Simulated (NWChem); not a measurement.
System: C$_{4}$H$_{2}$O$_{3}$; SMILES C#CC1OC(=O)O1

NWChem printed, in part:

```
             Northwest Computational Chemistry Package (NWChem) 7.3.0
             --------------------------------------------------------

                             Geometry "geometry" -> ""
                             -------------------------

 Output coordinates in angstroms (scale by  1.889725989 to convert to a.u.)

  No.       Tag          Charge          X              Y              Z
 ---- ---------------- ---------- -------------- -------------- --------------
    1 C                    6.0000     0.61269900     2.78880500     0.00000000
    2 C                    6.0000     0.05227300     1.72116800     0.00000000
    3 C                    6.0000    -0.67505700     0.47009500     0.00000000
    4 O                    8.0000    -0.26572700    -0.47143800    -1.02292700
    5 C                    6.0000     0.09240200    -1.32070800     0.00000000
    6 O                    8.0000     0.54315200    -2.41592400     0.00000000
    7 O                    8.0000    -0.26572700    -0.47143800     1.02292700
    8 H                    1.0000     1.12822300     3.72342000     0.00000000
    9 H                    1.0000    -1.76027500     0.59976600     0.00000000

 Effective nuclear repulsion energy (a.u.)     270.1916632881

                              NWChem Property Module
                              ----------------------

  itol2e modified to match energy
  convergence criterion.

                                 NWChem DFT Module
                                 -----------------

 Summary of "ao basis" -> "ao basis" (spherical)
 ------------------------------------------------------------------------------
       Tag                 Description            Shells   Functions and Types
 ---------------- ------------------------------  ------  ---------------------
 C                          pcsseg-1                 7       17   3s3p1d
 O                          pcsseg-1                 7       17   3s3p1d
 H                          pcsseg-1                 3        5   2s1p

  itol2e modified to match energy
  convergence criterion.

            General Information
            -------------------
          SCF calculation type: DFT
          Wavefunction type:  closed shell.
          No. of atoms     :     9
          No. of electrons :    50
           Alpha electrons :    25
            Beta electrons :    25
          Charge           :     0
          Spin multiplicity:     1
          Use of symmetry is: off; symmetry adaption is: off
          Maximum number of iterations: 150
          AO basis - number of functions:   129
                     number of shells:    55
          Convergence on energy requested:  1.00D-07
          Convergence on density requested:  1.00D-05
          Convergence on gradient requested:  5.00D-04

              XC Information
              --------------
                        Slater Exchange Functional  1.000 local
                      VWN V Correlation Functional  1.000 local

             Grid Information
             ----------------
          Grid used for XC integration:  fine
          Radial quadrature: Mura-Knowles
          Angular quadrature: Lebedev.
          Tag              B.-S. Rad. Rad. Pts. Rad. Cut. Ang. Pts.
          ---              ---------- --------- --------- ---------
          C                   0.70       70          13.0       590
          O                   0.60       70          15.0       590
          H                   0.35       60          12.0       590
          Grid pruning is: on
          Number of quadrature shells:   610
          Spatial weights used:  Erf1

      Superposition of Atomic Density Guess
      -------------------------------------

 Sum of atomic energies:        -375.85191868

      Non-variational initial energy
      ------------------------------

 Total energy =    -379.268615
 1-e energy   =   -1048.638344
 2-e energy   =     399.178067
 HOMO         =      -0.351842
 LUMO         =       0.005462

[...]

          -----------------------------------------
          Chemical Shielding Tensors (GIAO, in ppm)
          -----------------------------------------

                                NWChem CPHF Module
                                ------------------

  scftype          =     RHF
  nclosed          =       25
  nopen            =        0
  variables        =     2600
  # of vectors     =        3
  tolerance        = 0.10D-03
  level shift      = 0.00D+00
  max iterations   =       50
  max subspace     =       30

 SCF residual:    2.4467882102263501E-005

Iterative solution of linear equations
  No. of variables     2600
  No. of equations        3
  Maximum subspace       30
        Iterations       50
       Convergence  1.0D-04

   iter   nsub   residual    time
   ----  ------  --------  ---------
     1      3    6.90D-06      39.6

      Atom:    1  C
        Diamagnetic
    252.9646     16.1282     -0.0000
     16.1282    272.2668     -0.0000
     -0.0000     -0.0000    244.3748

        Paramagnetic
   -187.0492     76.8998      0.0000
     76.8998   -105.5322      0.0000
      0.0000      0.0000   -221.4945

        Total Shielding Tensor
     65.9155     93.0280     -0.0000
     93.0280    166.7346     -0.0000
     -0.0000     -0.0000     22.8803

           isotropic =      85.1768
          anisotropy =     205.4344

          Principal Components and Axis System
                 1           2           3
              222.1330     22.8803     10.5170

      1         0.5117     -0.0000      0.8592
      2         0.8592      0.0000     -0.5117
      3        -0.0000      1.0000      0.0000

      Atom:    2  C
        Diamagnetic
    250.2702     18.1790     -0.0000
     18.1790    279.7492     -0.0000
     -0.0000     -0.0000    242.2710

        Paramagnetic
   -184.6968    102.3851      0.0000
    102.3851    -50.0075      0.0000
      0.0000      0.0000   -243.1453

        Total Shielding Tensor
     65.5734    120.5640      0.0000
    120.5640    229.7417     -0.0000
      0.0000     -0.0000     -0.8743

           isotropic =      98.1469
          anisotropy =     293.0475

          Principal Components and Axis System
                 1           2           3
              293.5119      1.8032     -0.8743

      1         0.4676      0.8840     -0.0000
      2         0.8840     -0.4676      0.0000
      3        -0.0000      0.0000      1.0000

      Atom:    3  C
        Diamagnetic
    230.3222     -2.8916      0.0000
     -2.8916    262.3572     -0.0000
      0.0000     -0.0000    247.3078

        Paramagnetic
   -135.3567     22.6780     -0.0000
     22.6780   -189.0850     -0.0000
     -0.0000     -0.0000   -142.9709

        Total Shielding Tensor
     94.9655     19.7864      0.0000
     19.7864     73.2721     -0.0000
      0.0000     -0.0000    104.3370

           isotropic =      90.8582
          anisotropy =      23.7375

          Principal Components and Axis System
                 1           2           3
              106.6832    104.3370     61.5544

      1         0.8604     -0.0000     -0.5096
      2         0.5096     -0.0000      0.8604
      3         0.0000      1.0000      0.0000

      Atom:    4  O
        Diamagnetic
    383.3224    -16.1966     -0.8878
    -16.1966    406.2076     -0.1800
     -0.8878     -0.1800    400.4953

        Paramagnetic
   -374.0858     11.6693     27.5618
     11.6693   -374.7148    -69.6912
     27.5618    -69.6912   -288.3200

        Total Shielding Tensor
      9.2366     -4.5274     26.6741
     -4.5274     31.4929    -69.8712
     26.6741    -69.8712    112.1753

           isotropic =      50.9682
          anisotropy =     158.8795

          Principal Components and Axis System
                 1           2           3
              156.8879    -13.5379      9.5547

      1         0.1699     -0.4449      0.8793
      2        -0.4843      0.7394      0.4677
      3         0.8582      0.5053      0.0899

      Atom:    5  C
        Diamagnetic
    239.2463    -13.8512     -0.0000
    -13.8512    265.9088      0.0000
     -0.0000      0.0000    255.0783

        Paramagnetic
   -183.1484     -7.6725     -0.0000
     -7.6725   -158.9669      0.0000
     -0.0000      0.0000   -341.5566

        Total Shielding Tensor
     56.0978    -21.5237     -0.0000
    -21.5237    106.9418      0.0000
     -0.0000      0.0000    -86.4784

           isotropic =      25.5204
          anisotropy =     133.9639

          Principal Components and Axis System
                 1           2           3
              114.8297    -86.4784     48.2100

      1        -0.3441      0.0000      0.9389
      2         0.9389     -0.0000      0.3441
      3         0.0000      1.0000     -0.0000

      Atom:    6  O
        Diamagnetic
    398.5222     -7.6889      0.0000
     -7.6889    415.0380     -0.0000
      0.0000     -0.0000    392.5827

        Paramagnetic
   -278.3506     60.9529      0.0000
     60.9529   -395.4479     -0.0000
      0.0000     -0.0000   -533.5364

        Total Shielding Tensor
    120.1716     53.2640      0.0000
     53.2640     19.5901     -0.0000
      0.0000     -0.0000   -140.9537

           isotropic =      -0.3974
          anisotropy =     215.2989

          Principal Components and Axis System
                 1           2           3
              143.1353   -140.9537     -3.3736

      1         0.9183     -0.0000     -0.3959
      2         0.3959      0.0000      0.9183
      3         0.0000      1.0000     -0.0000

      Atom:    7  H
        Diamagnetic
     29.5298      6.1191     -0.0000
      6.1191     37.5206     -0.0000
     -0.0000     -0.0000     26.3656

        Paramagnetic
     -2.1745     -0.6791      0.0000
     -0.6791     -4.2030      0.0000
      0.0000      0.0000     -2.1349

        Total Shielding Tensor
     27.3553      5.4401      0.0000
      5.4401     33.3176     -0.0000
      0.0000     -0.0000     24.2307

[...]
```

Level: LDA (Slater exchange, VWN5)/pcSseg-1, GIAO. Structure relaxed at the B3LYP/6-31G* (spherical d) level. The output numbers the shielded atoms by their place in the input's list. The printed shielding anisotropy is the first printed principal value minus the mean of the other two.

Problem. Write an input that gives this output.

Solution. Several could match; the one computed here: the input that was run:
```
start job
memory heap 200 mb stack 900 mb global 1100 mb
geometry units angstroms noautosym nocenter noautoz
  C      0.612699     2.788805     0.000000
  C      0.052273     1.721168     0.000000
  C     -0.675057     0.470095     0.000000
  O     -0.265727    -0.471438    -1.022927
  C      0.092402    -1.320708     0.000000
  O      0.543152    -2.415924     0.000000
  O     -0.265727    -0.471438     1.022927
  H      1.128223     3.723420     0.000000
  H     -1.760275     0.599766     0.000000
end
basis spherical
  * library pcsseg-1
end
dft
  xc slater vwn_5
  iterations 150
end
property
  shielding 8 1 2 3 4 5 6 8 9
end
task dft property
```
